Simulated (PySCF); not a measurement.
Telling isomers of C$_{7}$H$_{6}$FNSi apart by NMR

Computational details: PBE0/pcSseg-1 with gauge-including orbitals, geometry: GFN2-xTB, in PySCF 2.14 (no solvent model, non-relativistic, one averaged value for each set of equivalent atoms, single conformer).

Shifts are taken against calculated references (same method and geometry level): TMS for 1H (31.72 ppm) and 13C (186.93 ppm). Splittings of carbon signals by F and P are missing where no couplings were computed. Where no couplings were computed, multiplicities follow the n + 1 count of equivalent neighbours, and m marks all less simple cases (inequivalent or close neighbours, rings, F or P nearby). Shifts are as computed. Against solution values, carbons near 30 ppm lie about +3 ppm off and those near 130 ppm about +5 ppm. Of 1309 compounds with measured shifts, 239 miss one by over three times the rms of a fit or turn the order of signals round; such compounds aren't used in these exercises.

(1) Tabulate the signals of `N#C[SiH2]c1ccc(F)cc1`, `N#C[SiH2]/C=C1C=CC/1=C/F`, `N#C[SiH2]/C=C1C=CC/1=C\F`, `N#C/C=C1C=C/C(=C\F)[SiH2]/1` and their relative energies.

(2) What is the quickest way to tell N#C[SiH2]c1ccc(F)cc1 from N#C[SiH2]/C=C1C=CC/1=C/F?

(3) What is the quickest way to tell N#C[SiH2]/C=C1C=CC/1=C\F from N#C/C=C1C=C/C(=C\F)[SiH2]/1?

(4) What is the quickest way to tell N#C[SiH2]/C=C1C=CC/1=C/F from N#C/C=C1C=C/C(=C\F)[SiH2]/1?

Results:

(1) 
| SMILES | carbon types | δC | δH | E rel. (kcal/mol) |
| --- | --- | --- | --- | --- |
| N#C[SiH2]c1ccc(F)cc1 | 3×C 4×CH | 175.6, 143.9, 126.7, 123.5, 122.0 | 7.91 (m, 2H), 7.49 (m, 2H), 4.96 (s, 2H) | 0.0 |
| N#C[SiH2]/C=C1C=CC/1=C/F | 3×C 4×CH | 162.7, 152.8, 152.6, 144.1, 132.5, 125.4, 108.5 | 7.25 (m, 1H), 6.89 (d, 1H), 6.79 (m, 1H), 5.71 (t, 1H), 4.79 (d, 2H) | 66.1 |
| N#C[SiH2]/C=C1C=CC/1=C\F | 3×C 4×CH | 168.2, 157.1, 150.7, 147.5, 131.2, 124.1, 99.3 | 7.82 (m, 1H), 7.30 (m, 1H), 6.79 (d, 1H), 5.19 (t, 1H), 4.69 (d, 2H) | 66.9 |
| N#C/C=C1C=C/C(=C\F)[SiH2]/1 | 3×C 4×CH | 170.2, 162.2, 148.8, 144.7, 125.2, 119.8, 110.9 | 7.54 (m, 1H), 6.82 (d, 1H), 6.77 (m, 1H), 5.92 (s, 1H), 4.97 (s, 2H) | 35.8 |

Energies are electronic energies at PBE0/pcSseg-1 on these geometries, without zero-point or thermal terms, each for the one conformer computed, which needn't be the lowest.

(2) Count the carbon signals: 5 against 7. The first has an aromatic CH at 122.0 ppm, the second an alkene CH at 108.5 ppm. Their most deshielded carbons lie at 175.6 and 162.7 ppm. In the proton spectra the most deshielded non-exchanging signals are 7.91 (m, 2H) and 7.25 (m, 1H).

(3) Both give the same number of carbon signals, with the same numbers of each carbon type, so the positions decide. The first has an alkene CH at 99.3 ppm, the second an alkene CH at 110.9 ppm. Their most deshielded carbons lie at 168.2 and 170.2 ppm.

(4) Both give the same number of carbon signals, with the same numbers of each carbon type, so the positions decide. The first has a fully substituted alkene carbon (C) at 162.7 ppm, the second an alkene CH at 162.2 ppm. Their most deshielded carbons lie at 162.7 and 170.2 ppm.

Cost: 4 timed runs behind this (PBE0/pcSseg-1 NMR shielding; inputs of 16 atoms) needed 70 to 86 s of wall time each, on one thread of Arm Neoverse N1. The hosts were shared, so the times are rough.
